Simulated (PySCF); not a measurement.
Open-shell species derived from `N#C[C@@H]1C=CO[C@@H](F)C1`. All by UKS B3LYP (pcH-1 on C F H N O) in PySCF, non-relativistic with spin–orbit coupling as a perturbation, on GFN2-xTB geometries; isolated species, one conformer each; SCF stability not tested. Couplings are magnitudes for isotopes of over 50 % abundance, averaged over nuclei equivalent by connectivity (but not across a short bond from an atom whose three angles sum to over 350°); populations are Mulliken's. Couplings are sensitive to structure, and on GFN2-xTB geometries they can be far from those on DFT ones.

```
                     species                change   ⟨S²⟩      g1      g2      g3          largest spin population on                                                            largest couplings
N#C[C@@H]1[CH][C@@H](F)OC=C1  H removed from sp3 C  0.754  2.0021  2.0022  2.0028   carbon bonded to 2 C and H (1.01)  1 × 19F 194 MHz, 1 × 1H 151 MHz, 1 × 1H 64 MHz, 1 × 1H 7 MHz, and 1 smaller
       N#C[C@H]1C=CO[C](F)C1  H removed from sp3 C  0.754  2.0019  2.0038  2.0043  carbon bonded to C, F and O (0.80)  1 × 19F 182 MHz, 1 × 1H 109 MHz, 1 × 1H 28 MHz, 1 × 1H 6 MHz, and 1 smaller
```

Q: Predict the same entries for `N#C[C]1C=CO[C@H](F)C1` [radical] (H removed from sp3 C).

A: ⟨S²⟩: 0.774; g1: 2.0021; g2: 2.0033; g3: 2.0037; largest spin population on: carbon bonded to 3 C (0.57); largest couplings: 1 × 1H 76 MHz, 1 × 1H 33 MHz, 1 × 1H 29 MHz, 1 × 19F 14 MHz, and 2 smaller. Largest spin populations (Mulliken): C3 (+0.57), C5 (+0.46), N1 (+0.25) and C4 (-0.19). Three atoms exceed +0.15. The positive populations add up to 1.39 and the negative ones to -0.39, together 2S = 1. The angles at C3 add up to 359.9°, so it is planar. (Numbering: [N:1]#[C:2][C:3]1[CH:4]=[CH:5][O:6][C@H:7]([F:8])[CH2:9]1 (hydrogens: H10 on C4; H11 on C5; H12 on C7; H13, H14 on C9).)

Q: Which has the highest and which the lowest g_iso, and which the widest g anisotropy?

A: Highest: N#C[C@H]1C=CO[C](F)C1 (2.0033, largest spin population on carbon bonded to C, F and O). Lowest: N#C[C@@H]1[CH][C@@H](F)OC=C1 (2.0024, largest spin population on carbon bonded to 2 C and H). Widest: N#C[C@H]1C=CO[C](F)C1, g3 − g1 = 0.0023, which alone would spread the powder pattern at 94 GHz over 3.9 mT.

Q: How many first-order lines does each doublet give under fast tumbling, over what width, and where is its centre at 9.5 GHz?

A: 
```json
{"species": "N#C[C]1C=CO[C@H](F)C1", "lines": "96", "width (mT)": "6.2", "centre (mT)": "338.86"}
{"species": "N#C[C@@H]1[CH][C@@H](F)OC=C1", "lines": "32", "width (mT)": "14.9", "centre (mT)": "338.97"}
{"species": "N#C[C@H]1C=CO[C](F)C1", "lines": "32", "width (mT)": "11.7", "centre (mT)": "338.81"}
```

Splittings under 0.05 mT aren't counted.

The drawing needn't show where the spin sits: the atom drawn as the radical centre holds a spin population of 0.57 in N#C[C]1C=CO[C@H](F)C1.

Timing: 3 timed runs behind this (inputs of 14 atoms) took 61 to 73 s of wall time each, on one thread of Arm Neoverse V1 or Arm Neoverse V2. The hosts were shared with other jobs.
